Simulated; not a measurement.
Results of a calculation; reference values are marked as such.
Bh23+, configuration [Xe] 4f14 5d10 5f(5/2: 5, 7/2: 0) 6s1 (not the ground configuration). Level of theory: Dirac Kohn-Sham, PBE, spin-unpolarised, spherical densities, finite nucleus; Fermi nuclear charge, rms radius 5.97 fm (estimated from 0.836 A^(1/3) + 0.57 fm) (a radial shooting solver on a logarithmic mesh with Libxc functionals).

Radial electron density D(r) = 4 pi r^2 rho(r):

| r (bohr) | D(r) (e/bohr) |
|---|---|
| 0.00186 | 101.1 |
| 0.002131 | 113.3 |
| 0.002442 | 125.8 |
| 0.002797 | 138.4 |
| 0.00323 | 151.3 |
| 0.003701 | 162.5 |
| 0.00424 | 172.1 |
| 0.004858 | 179.4 |
| 0.005566 | 184.1 |
| 0.006428 | 185.5 |
| 0.007364 | 183.6 |
| 0.008437 | 178.8 |
| 0.009666 | 172.1 |
| 0.01107 | 165.0 |
| 0.01279 | 159.1 |
| 0.01465 | 157.2 |
| 0.01679 | 160.6 |
| 0.01923 | 169.6 |
| 0.02204 | 183.0 |
| 0.02545 | 198.7 |
| 0.02916 | 210.4 |
| 0.0334 | 214.8 |
| 0.03827 | 209.9 |
| 0.04384 | 197.7 |
| 0.05023 | 184.2 |
| 0.05801 | 177.1 |
| 0.06646 | 182.5 |
| 0.07614 | 197.6 |
| 0.08724 | 212.5 |
| 0.09995 | 214.6 |
| 0.1154 | 197.0 |
| 0.1322 | 169.5 |
| 0.1515 | 148.3 |
| 0.1736 | 145.3 |
| 0.1989 | 156.8 |
| 0.2297 | 165.1 |
| 0.2631 | 153.0 |
| 0.3015 | 122.3 |
| 0.3454 | 88.87 |
| 0.3957 | 67.76 |
| 0.457 | 61.09 |
| 0.5236 | 59.83 |
| 0.5998 | 53.92 |
| 0.6872 | 41.60 |
| 0.7873 | 27.02 |
| 0.902 | 14.75 |
| 1.042 | 6.389 |
| 1.193 | 2.367 |
| 1.367 | 0.6928 |
| 1.567 | 0.1517 |
| 1.795 | 0.02334 |
| 2.073 | 0.002041 |
| 2.375 | 0.0001238 |

D(r) has 4 maxima, at r = 0.00633, 0.0334, 0.0953, 0.228 bohr, and minima at 0.0144, 0.0585, 0.165 bohr, inside which lie 2.19, 10.65, 30.28 electrons.

The calculation behind this needed 0.15 s on one thread (processor not recorded).
